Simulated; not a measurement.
Spin states of [Cl7Si3]+, started from a rough xTB geometry. Each multiplicity (1, 3) was relaxed separately from this start (or a copy with other small noise):

```xyz
10

Cl     0.3995    -1.3321     2.4948
Si     0.1416    -0.3960     0.7983
Si     2.0516    -0.0116    -0.6124
Cl     3.6420     0.4581     0.5204
Cl     2.3836    -1.7319    -1.6687
Cl     1.5383     1.5320    -1.8142
Si    -2.1268     0.2343     0.1841
Cl    -2.3094     2.1328     0.7393
Cl    -3.4553    -0.9255     1.1541
Cl    -2.2651     0.0398    -1.7959
```

Charge 1. Energies are electronic, without zero-point terms. Only these multiplicities were tried. The multiplicity alone is fixed; the spatial state is the one that the search reached.

Question: Give the order of the spin states from PBE/def2-SVP (unrestricted).

Answer: Singlet < triplet. The singlet lies lowest; the triplet follows 35.6 kcal/mol above it.

```csv
state,ΔE (kcal/mol),<S²>,point group,bonding,Hessian
singlet,0.0,0.00,C1,Cl[Si](Cl)(Cl)[Si@@]1(Cl)[Cl+][Si]1(Cl)Cl,very flat minimum (lowest mode 11 cm⁻¹; its symmetry is not resolved)
triplet,35.6,2.00,C1,bonds as at the start (open Si–Si–Si chain; no Cl bridge),very flat minimum (lowest mode 14 cm⁻¹; its symmetry is not resolved)
```

- singlet: Distances (Å): Cl1–Si2 2.034, Si2–Si3 2.311, Si2–Cl5 2.341, Si2–Si7 2.379, Si3–Cl4 2.020, Si3–Cl5 2.301, Si3–Cl6 2.021, Si7–Cl8 2.040 (the first ones only); angles (°): Cl1–Si2–Si3 114.4, Cl1–Si2–Cl5 108.3, Cl1–Si2–Si7 118.4, Si3–Si2–Cl5 59.3, Si3–Si2–Si7 126.8, Cl5–Si2–Si7 107.9, Si2–Si3–Cl4 121.4, Si2–Si3–Cl5 61.0 (the first ones only).
- triplet: Distances (Å): Cl1–Si2 2.056, Si2–Si3 2.493, Si2–Si7 2.492, Si3–Cl4 2.034, Si3–Cl5 2.043, Si3–Cl6 2.038, Si7–Cl8 2.037, Si7–Cl9 2.040 (the first ones only); angles (°): Cl1–Si2–Si3 105.9, Cl1–Si2–Si7 108.3, Si3–Si2–Si7 102.6, Si2–Si3–Cl4 110.5, Si2–Si3–Cl5 98.4, Si2–Si3–Cl6 105.4, Cl4–Si3–Cl5 113.6, Cl4–Si3–Cl6 114.1 (the first ones only).
